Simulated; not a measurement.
A set of 12 reactions (ligand exchange), with CCSD(T)/CBS values in kJ/mol:

```json
{"reaction": "`[SiH3][Al]([Cl])[Cl]` + CH₃SH → `C[S][Al]([Cl])[Cl]` + SiH₄", "ΔE": "-97.3"}
{"reaction": "`[SiH3][SiH2]N[SiH2]Cl` + `[OH][Mg][N]([SiH3])[SiH3]` → `[SiH3][O][Mg][N]([SiH3])[SiH3]` + `[SiH3]N[SiH2]Cl`", "ΔE": "-126.7"}
{"reaction": "`[Cl][Sn]([Cl])([Cl])[I]` + `CC(C)(C)N` → `CC(C)(C)[NH][Sn]([Cl])([Cl])[Cl]` + HI", "ΔE": "88.2"}
{"reaction": "`[Ag][I]` + HBr → `[Br][Ag]` + HI", "ΔE": "32.7"}
{"reaction": "`[CH3][Ti]([OH])([OH])[OH]` + H₂S → `[OH][Ti]([OH])([OH])[SH]` + CH₄", "ΔE": "-122.6"}
{"reaction": "`BB1C=C1` + `[CH3][GeH]([NH2])[F]` → `B[NH][GeH]([CH3])[F]` + `B1C=C1`", "ΔE": "-132.0"}
{"reaction": "`C=C=[CH][GeH3]` + `OPO` → `O[P](O)[GeH3]` + `C=C=C`", "ΔE": "-3.3"}
{"reaction": "`C[CH2][Ga]([F])[SH]` + H₂Se → `[F][Ga]([SH])[SeH]` + `CC`", "ΔE": "-107.6"}
{"reaction": "`B[Se][SiH2][SiH3]` + `CN[SiH2][SiH3]` → `BN(C)[SiH2][SiH3]` + `[SiH3][SiH2][SeH]`", "ΔE": "-62.3"}
{"reaction": "`CO[SiH](O)O[SiH3]` + HBr → `CO[SiH](Br)O[SiH3]` + H₂O", "ΔE": "5.7"}
{"reaction": "`[OH][In]([OH])[OH]` + `O[SiH3]` → `[OH][In]([OH])[O][SiH3]` + H₂O", "ΔE": "-19.6"}
{"reaction": "`C[CH2][GaH][SeH]` + CH₃OH → `C[O][GaH][SeH]` + `CC`", "ΔE": "-69.0"}
```

Gas-phase electronic energies from the program, PBE0-D4/def2-TZVP geometries. CBS: MP2 limit from def2 TZ/QZ plus the TZ coupled-cluster correction, frozen cores. This one scheme is used for every species. DFT in def2-TZVPP. B3LYP here is the variant with VWN-RPA as its local correlation; programs differ in this. def2 core potentials past Kr. For Ag, Br, Ga, Ge, I, In, Mg, Se, Sn, Ti outer-core shells are correlated without core-valence functions, which leaves a few kJ/mol of doubt a bond. Scalar relativity is left out up to krypton. One conformer a species, not always the lowest.

Task: Give the mean, mean absolute and largest difference (level minus CCSD(T)/CBS, kJ/mol) for: PBE0-D4, B3LYP-D4, ωB97X-V, ωB97M-V, B2PLYP, PBE, PBE0, SCS-MP2/def2-TZVPP, CCSD(T)/def2-TZVPP, HF/def2-QZVPP, MP2/def2-QZVPP, SCS-MP2/def2-QZVPP, MP2/CBS(def2), CCSD/CBS(def2). (An estimate is asked.)

Result: the program gave:
| level | mean | mean absolute | largest |
| --- | --- | --- | --- |
| PBE0-D4 | 2.3 | 6.9 | 22.8 |
| B3LYP-D4 | -0.8 | 5.2 | -9.0 |
| ωB97X-V | 0.2 | 4.3 | 8.0 |
| ωB97M-V | -0.7 | 3.3 | 6.4 |
| B2PLYP | -1.5 | 5.7 | -12.6 |
| PBE | 4.0 | 10.3 | 26.1 |
| PBE0 | 3.3 | 7.9 | 17.7 |
| SCS-MP2/def2-TZVPP | -2.9 | 6.4 | -11.1 |
| CCSD(T)/def2-TZVPP | -1.5 | 4.5 | -13.0 |
| HF/def2-QZVPP | -2.2 | 12.2 | -33.7 |
| MP2/def2-QZVPP | -2.3 | 4.2 | -10.0 |
| SCS-MP2/def2-QZVPP | -2.1 | 4.6 | -12.8 |
| MP2/CBS(def2) | -1.6 | 4.6 | -11.0 |
| CCSD/CBS(def2) | 1.0 | 2.2 | 8.8 |

The largest T1 diagnostic in the set is 0.025, for `[OH][Ti]([OH])([OH])[SH]` (customary mark 0.02).

CCSD(T)/CBS is a level of theory with its own doubt, and the functionals carry their triple-zeta basis error, so these figures describe this set and don't rank the functionals.

Wall-clock times of runs on species here (2 to 19 atoms): PBE0-D4/def2-TZVPP single point (44 runs), 0.2 to 17 s each on 2 to 6 threads, plus one NVIDIA H100 GPU for 4 of the runs; B97M-V/def2-TZVPP single point (40 runs), 0.55 to 26 s each on 2 to 6 threads, plus one NVIDIA H100 GPU for 2 of the runs; wB97M-V/def2-TZVPP single point (44 runs), 0.55 to 34 s each on 2 to 6 threads, plus one NVIDIA H100 GPU for 4 of the runs; CCSD(T)/def2-QZVPP single point (16 runs), 1.4 s to 4.8 min each on 2 to 4 threads, plus one NVIDIA H100 GPU for 2 of the runs; MP2/def2-QZVPP single point (28 runs), 4.3 to 43 s each on 2 to 6 threads, plus one NVIDIA H100 GPU for 4 of the runs; PBE0-D4/def2-TZVP vibrational analysis (39 runs), 0.8 s to 6.3 min each on 2 to 4 threads, plus one NVIDIA H100 GPU for 2 of the runs. They ran on various AMD EPYC, Arm Neoverse and Intel Xeon processors (where recorded). Some hosts and some GPUs were shared, so the times are rough. The program was a development build.
